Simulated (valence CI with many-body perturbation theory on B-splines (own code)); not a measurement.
**Energy levels of Fm86+**

Computed by relativistic CI+MBPT: four valence electrons over a frozen Dirac-Fock core [Ne], radial functions for each j: 11 s, 11 p, 9 d, 7 f, 5 g, 2 h, 1 i, with the one-electron correlation potential Σ1, the two-electron term Σ2, the three-electron term Σ3, Breit, model QED; selected CI, second order for the rest (own B-spline code, finite nucleus).

The last digits are not significant, and no measured levels were compared; by estimate large intervals hold to a few tenths of a per cent, small ones and those within an open d or f shell to about a per cent.

Levels 1 to 45 of 77, with energies above the lowest level, (3s^2 3p1/2^2) J=0. "Leading %" is the weight of the configuration and term that name the level; weights of strongly mixed levels are sums over their largest components and can fall short. In the jj column 3d3/2^4 stands for four electrons in 3d with j = 3/2. Lifetimes count E1, E2, E3, M1 and M2 decay at the calculated energies, and are blank where another channel may lead or the interval is too uncertain; long ones can be off by a factor of two.

```tsv
No.	Configuration	Term	J	E (× 10³ cm⁻¹)	Leading %	Lifetime	g	Second component	Leading jj
1	3s2 3p2	3P	0	0.00	67			33 % 3s2 3p2 1S	3s^2 3p1/2^2 (100 %)
2	3s2 3p2	3P	1	12838	100	43.5 ps	1.477		3s^2 3p1/2 3p3/2 (100 %)
3	3s2 3p2	1D	2	12937	66	580 ps	1.140	34 % 3s2 3p2 3P	3s^2 3p1/2 3p3/2 (100 %)
4	3s 3p3	3P°	2	15124	48	14.5 ps	1.468	23 % 3s 3p3 5S°	3s 3p1/2^2 3p3/2 (97 %)
5	3s 3p3	1P°	1	15381	22	149 fs	1.026	21 % 3s 3p3 3D°	3s 3p1/2^2 3p3/2 (70 %)
6	3s2 3p 3d	3F°	2	15441	73	38.4 ps	0.751	19 % 3s2 3p 3d 1D°	3s^2 3p1/2 3d3/2 (98 %)
7	3s2 3p 3d	3D°	1	16070	36	11.4 fs	0.909	22 % 3s2 3p 3d 1P°	3s^2 3p1/2 3d3/2 (70 %)
8	3s 3p2 3d	3D	1	17787	48	7.76 ps	0.460	34 % 3s 3p2 3d 5F	3s 3p1/2^2 3d3/2 (100 %)
9	3s 3p2 3d	3D	2	17881	30	7.68 ps	1.086	15 % 3s 3p2 3d 3F	3s 3p1/2^2 3d3/2 (100 %)
10	3s2 3p 3d	3P°	2	18305	47	596 fs	1.267	35 % 3s2 3p 3d 3D°	3s^2 3p1/2 3d5/2 (99 %)
11	3s2 3p 3d	3F°	3	18336	47	743 fs	1.086	31 % 3s2 3p 3d 1F°	3s^2 3p1/2 3d5/2 (100 %)
12	3s 3p2 3d	3D	3	20598	39	717 fs	1.315	16 % 3s 3p2 3d 5D	3s 3p1/2^2 3d5/2 (100 %)
13	3s 3p2 3d	3D	2	20773	26	676 fs	1.032	24 % 3s 3p2 3d 3F	3s 3p1/2^2 3d5/2 (100 %)
14	3s2 3p2	3P	2	25878	65	10.2 ps	1.304	34 % 3s2 3p2 1D	3s^2 3p3/2^2 (99 %)
15	3s2 3p2	1S	0	26118	66	13.0 ps		32 % 3s2 3p2 3P	3s^2 3p3/2^2 (99 %)
16	3s 3p3	3D°	2	27815	50	122 fs	1.501	44 % 3s 3p3 5S°	3s 3p1/2 3p3/2^2 (94 %)
17	3s 3p3	3D°	3	28053	95	176 fs	1.294		3s 3p1/2 3p3/2^2 (95 %)
18	3s 3p3	3P°	0	28140	77	123 fs		22 % 3s2 3p 3d 3P°	3s 3p1/2 3p3/2^2 (77 %)
19	3s 3p3	1D°	2	28285	45	58.9 fs	1.101	20 % 3s2 3p 3d 3D°	3s 3p1/2 3p3/2^2 (59 %)
20	3s 3p3	3P°	1	28325	23	84.3 fs	1.226	19 % 3s2 3p 3d 3P°	3s 3p1/2 3p3/2^2 (68 %)
21	3s 3p3	3P°	1	28509	35	17.6 fs	1.309	26 % 3s 3p3 3S°	3s 3p1/2 3p3/2^2 (99 %)
22	3s2 3p 3d	3F°	3	28737	49	26.8 fs	1.057	38 % 3s2 3p 3d 1F°	3s^2 3p3/2 3d3/2 (95 %)
23	3s2 3p 3d	3P°	0	28878	77	16.3 fs		23 % 3s 3p3 3P°	3s^2 3p3/2 3d3/2 (77 %)
24	3s2 3p 3d	3P°	1	28879	36	12.5 fs	1.127	27 % 3s2 3p 3d 3D°	3s^2 3p3/2 3d3/2 (68 %)
25	3s 3p3	1D°	2	28903	32	10.3 fs	1.043	30 % 3s2 3p 3d 3D°	3s^2 3p3/2 3d3/2 (53 %)
26	3s 3p2 3d	5F	2	30290	36	628 fs	1.080	15 % 3s 3p2 3d 3F	3s 3p1/2 3p3/2 3d3/2 (88 %)
27	3s 3p2 3d	5D	0	30346	77	2.90 ps		14 % 3s 3p2 3d 3P	3s 3p1/2 3p3/2 3d3/2 (97 %)
28	3s 3p2 3d	5D	1	30370	48	891 fs	1.083	24 % 3s 3p2 3d 5F	3s 3p1/2 3p3/2 3d3/2 (100 %)
29	3s 3p2 3d	5F	3	30440	40	779 fs	1.098	36 % 3s 3p2 3d 3F	3s 3p1/2 3p3/2 3d3/2 (99 %)
30	3s 3p2 3d	3G	4	30649	33	6.57 ps	1.118	22 % 3s 3p2 3d 1G	3s 3p1/2 3p3/2 3d3/2 (99 %)
31	3p4	3P	2	30651	33	77.5 fs	1.246	17 % 3p4 1D	3p1/2^2 3p3/2^2 (50 %)
32	3s 3p2 3d	3F	2	30791	49	55.2 fs	0.900	12 % 3s2 3d2 3F	3s 3p1/2 3p3/2 3d3/2 (83 %)
33	3p4	1S	0	30842	37	67.1 fs		19 % 3p4 3P	3p1/2^2 3p3/2^2 (56 %)
34	3s 3p2 3d	3D	3	30913	28	23.9 fs	1.129	21 % 3s 3p2 3d 1F	3s 3p1/2 3p3/2 3d3/2 (99 %)
35	3s 3p2 3d	3P	1	30975	26	22.6 fs	1.421	19 % 3s 3p2 3d 5P	3s 3p1/2 3p3/2 3d3/2 (99 %)
36	3s 3p2 3d	3G	3	31002	32	22.0 fs	1.023	19 % 3s 3p2 3d 3F	3s 3p1/2 3p3/2 3d3/2 (99 %)
37	3s 3p2 3d	3D	1	31017	45	20.2 fs	0.962	14 % 3s 3p2 3d 5P	3s 3p1/2 3p3/2 3d3/2 (100 %)
38	3s 3p2 3d	3D	2	31065	18	14.8 fs	1.246	12 % 3p4 3P	3s 3p1/2 3p3/2 3d3/2 (80 %)
39	3s2 3p 3d	3F°	4	31075	99	26.2 ps	1.225		3s^2 3p3/2 3d5/2 (99 %)
40	3s2 3p 3d	1D°	2	31204	44	832 fs	1.197	43 % 3s2 3p 3d 3P°	3s^2 3p3/2 3d5/2 (99 %)
41	3s2 3d2	3F	2	31316	21	11.5 fs	0.974	20 % 3s 3p2 3d 3F	3s 3p1/2 3p3/2 3d3/2 (52 %)
42	3s 3p2 3d	3D	1	31370	36	10.9 fs	0.991	27 % 3s 3p2 3d 1P	3s 3p1/2 3p3/2 3d3/2 (99 %)
43	3s2 3d2	3P	0	31411	24	13.9 fs		22 % 3p4 1S	3s^2 3d3/2^2 (37 %)
44	3s2 3p 3d	3D°	3	31426	67	357 fs	1.204	30 % 3s2 3p 3d 1F°	3s^2 3p3/2 3d5/2 (98 %)
45	3s2 3p 3d	1P°	1	31563	61	479 fs	1.066	28 % 3s2 3p 3d 3P°	3s^2 3p3/2 3d5/2 (98 %)
```

The ionisation energy to 3s2 3p 2P°_1/2 of the next ion comes out as 14186 eV (NIST: 14180 ± 240 eV (theoretical)). All 77 levels together are meant to be complete up to 34882 × 10³ cm⁻¹.

Timing: the calculation behind this needed 3 min on one thread of Arm Neoverse V2. The host was shared with other jobs.
